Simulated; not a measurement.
Q: Ionisation ladder of thorium, from Th VI to Th VIII. Each ion is in the ground configuration listed by NIST, and IE = E(next ion) - E(this ion). Method: scalar-relativistic Kohn-Sham, r2SCAN, spin-polarised, spherical densities, finite nucleus; open shells are filled with parallel spins first (spin-orbit coupling, left out, can overturn this in heavy ions); meta-GGA in the generalised Kohn-Sham scheme; Fermi nuclear charge, rms radius 5.7848 fm; computed with a radial shooting solver on a logarithmic mesh with Libxc functionals.

| species | configuration | IE, Delta-SCF (eV) | <r> HOMO (bohr) |
|---|---|---|---|
| Th VI | [Hg] 6p5 | ? | 1.77 |
| Th VII | [Hg] 6p4 | 83.803 | 1.73 |
| Th VIII | [Hg] 6p3 | 100.66 | 1.69 |

Estimate the withheld Delta-SCF values.

A: Th VI: 72.550 eV (NIST 69).

Run times: 4 timed runs behind this took 0.35 to 5.5 s of wall time each, on one thread (processor not recorded).
